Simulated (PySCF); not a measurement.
The aim was a calculation of cyclopentadiene (C₅H₆), singlet, geometry from GFN2-xTB with CCSD/STO-3G in PySCF.

PySCF was given this input:
```python
from pyscf import gto, scf, cc

mol = gto.M(
    atom='''
C    -0.955990    0.740467   -0.180421
C     0.319283    1.146548   -0.139709
C     1.207952   -0.029505    0.097978
C     0.236621   -1.160126    0.184798
C    -1.007342   -0.692511    0.021173
H    -1.824880    1.354959   -0.336010
H     0.692112    2.147815   -0.254419
H     1.788391    0.078958    1.016814
H     1.922853   -0.169607   -0.715792
H     0.537096   -2.177839    0.354121
H    -1.918717   -1.263520    0.032363
''',
    basis='sto-3g',
    charge=0,
    spin=0,
    verbose=4,
)

mf = scf.RHF(mol)
mf.max_cycle = 2
mf.kernel()

mycc = cc.CCSD(mf)
mycc.kernel()
print('E(CCSD) = %.10f' % mycc.e_tot)
```

What the program printed (banner, timings and long lists left out):

```
diis_space = 8
diis_damp = 0
SCF conv_tol = 1e-09
SCF conv_tol_grad = None
SCF max_cycles = 2
direct_scf = True
direct_scf_tol = 1e-13
Set gradient conv threshold to 3.16228e-05
Initial guess from minao.
init E= -191.988904769403
  HOMO = -0.132937818087071  LUMO = 0.121920274345376  gap/eV = 6.93504
cycle= 1 E= -190.421785362835  delta_E= 1.57  |g|= 0.265  |ddm|= 4.32
  HOMO = -0.234347109049649  LUMO = 0.260053929494342  gap/eV = 13.45334
cycle= 2 E= -190.451455086873  delta_E= -0.0297  |g|= 0.0664  |ddm|= 0.491
SCF not converged.
SCF energy = -190.451455086873

******** <class 'pyscf.cc.ccsd.CCSD'> ********
CC2 = 0
CCSD nocc = 18, nmo = 31
max_cycle = 50
direct = 0
conv_tol = 1e-07
conv_tol_normt = 1e-05
diis_space = 6
diis_start_cycle = 0
diis_start_energy_diff = 1e+09
Init t2, MP2 energy = -190.739782772515  E_corr(MP2) -0.288327685642049
Init E_corr(CCSD) = -0.289906065570733
cycle = 1  E_corr(CCSD) = -0.332127561447878  dE = -0.0422214959  norm(t1,t2) = 0.0660677
cycle = 2  E_corr(CCSD) = -0.347098584517104  dE = -0.0149710231  norm(t1,t2) = 0.0319722
cycle = 3  E_corr(CCSD) = -0.359180758766502  dE = -0.0120821742  norm(t1,t2) = 0.0174542
cycle = 4  E_corr(CCSD) = -0.359906589738809  dE = -0.000725830972  norm(t1,t2) = 0.00414728
cycle = 5  E_corr(CCSD) = -0.359418964841557  dE = 0.000487624897  norm(t1,t2) = 0.00139858
cycle = 6  E_corr(CCSD) = -0.359371037375573  dE = 4.7927466e-05  norm(t1,t2) = 0.000585957
cycle = 7  E_corr(CCSD) = -0.359373020116212  dE = -1.98274064e-06  norm(t1,t2) = 0.000218753
cycle = 8  E_corr(CCSD) = -0.359374375876659  dE = -1.35576045e-06  norm(t1,t2) = 6.70113e-05
cycle = 9  E_corr(CCSD) = -0.359378483569076  dE = -4.10769242e-06  norm(t1,t2) = 2.39001e-05
cycle = 10  E_corr(CCSD) = -0.359378705454516  dE = -2.21885441e-07  norm(t1,t2) = 5.11354e-06
cycle = 11  E_corr(CCSD) = -0.359378367286769  dE = 3.38167748e-07  norm(t1,t2) = 1.72597e-06
cycle = 12  E_corr(CCSD) = -0.359378117117588  dE = 2.5016918e-07  norm(t1,t2) = 7.99764e-07
cycle = 13  E_corr(CCSD) = -0.359378034929757  dE = 8.21878308e-08  norm(t1,t2) = 2.61245e-07
CCSD converged
E(CCSD) = -190.8108331218031  E_corr = -0.3593780349297575
E(CCSD) = -190.8108331218
```

Task: What went wrong, and how is it mended?

Result: The correlated step ran on an unconverged SCF. The run doesn't converge: `SCF not converged.`. Mend: converge the SCF first.
```diff
 mf = scf.RHF(mol)
-mf.max_cycle = 2
 mf.kernel()
```
The mended run converges to -190.81100 Eh.
